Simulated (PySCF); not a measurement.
## How methods differ on the ionisation energy of U⁶⁴⁺

U⁶⁴⁺ [Ar] 3d10 (1S) → U⁶⁵⁺ [Ar] 3d9 (2D), as a difference of total energies. All numbers are calculated (PySCF 2.14, no relativity, point nucleus, in an even-tempered Gaussian basis (16 s from 19 bohr⁻², ratio 2.5; 10 p from 25 bohr⁻², ratio 2.5; 7 d from 25 bohr⁻², ratio 2.5; 4 f from 100 bohr⁻², ratio 2.7; 3 g from 150 bohr⁻², ratio 2.7)). Correlated levels: outer shells: [Ne] frozen; virtual orbitals above 40 to 60 times the deepest correlated orbital energy dropped. The calculations carry no spin-orbit coupling.

```
                method  ionisation energy (eV)
                   UHF                  7424.5
                   LDA                  7419.6
                   PBE                  7418.9
                  PBE0                  7420.9
                r2SCAN                  7421.6
               r2SCAN0                  7422.9
                 B3LYP                  7420.6
    MP2 (outer shells)                  7426.0
SCS-MP2 (outer shells)                  7425.8
```

A first-order spin-orbit estimate (lowest level to lowest level, LS coupling) adds -67.802 eV.

All relativistic terms are absent from these numbers, so their closeness to the reference says little about the methods.

For comparison: 7393 ± 24 eV (theoretical estimate listed by NIST; NIST Atomic Spectra Database, ionization energies).
